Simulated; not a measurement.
Reactions of AlH₃Se (`[AlH2][SeH]`).

Computed with an electronic-structure code on PBE0-D4/def2-TZVP structures; ΔE is electronic, products minus reactants. CCSD(T)/CBS adds triple-zeta CCSD(T) − MP2 to the extrapolated MP2 energy (def2 sets, frozen cores). This one scheme is used for every species, atoms too. No spin–orbit coupling; open shells (•) take unrestricted orbitals. Spin–orbit coupling would lower the free atoms: a little for Al; clearly for Se. Elements past krypton have def2 core potentials. Bonds to Se, Sn are less sure, by a few kJ/mol each and by 10 to 20 or more in all where they break to atoms, as the def2 sets lack core-valence functions. Scalar relativity is left out up to krypton. One conformer a species, not always the lowest.

(1) Order these by ΔE at CCSD(T)/CBS, lowest first. (Estimate.)
A. `[AlH2][SeH]` → Al• + 3 H• + Se•
B. `[AlH2][SeH]` + `C1N[SiH2]1` → `[AlH2][N]1C[SiH2]1` + H₂Se
C. `[AlH2][SeH]` + `[OH][SnH3]` → `[OH][SnH2][SeH]` + `[AlH3]`
D. `[AlH2][SeH]` + `CC(C)N` → `CC(C)[NH][AlH2]` + H₂Se
E. `[AlH2][SeH]` + `O[SiH2][AlH2]` → `[AlH2][O][SiH2][AlH2]` + H₂Se
F. `[AlH2][SeH]` + PH₃ → `P[SeH]` + `[AlH3]`
G. `[AlH2][SeH]` + `BN[SiH3]` → `[SiH3]NB[SeH]` + `[AlH3]`

Largest T1 diagnostic: 0.018, for Al•.

Answers

(1) E (-7.6 kcal/mol), B (+3.1 kcal/mol), D (+7.5 kcal/mol), C (+9.8 kcal/mol), G (+16.1 kcal/mol), F (+28.3 kcal/mol), A (+298.4 kcal/mol).

Wall times of runs on species here (3 to 15 atoms): PBE0-D4/def2-TZVP relaxation (15 runs), 1.1 s to 2.1 min each; PBE0-D4/def2-TZVP vibrational analysis (14 runs), 4.5 s to 4.3 min each. They ran on 2 to 4 threads of various AMD EPYC, Arm Neoverse and Intel Xeon processors (where recorded). Some hosts were shared, and the program was a development build.
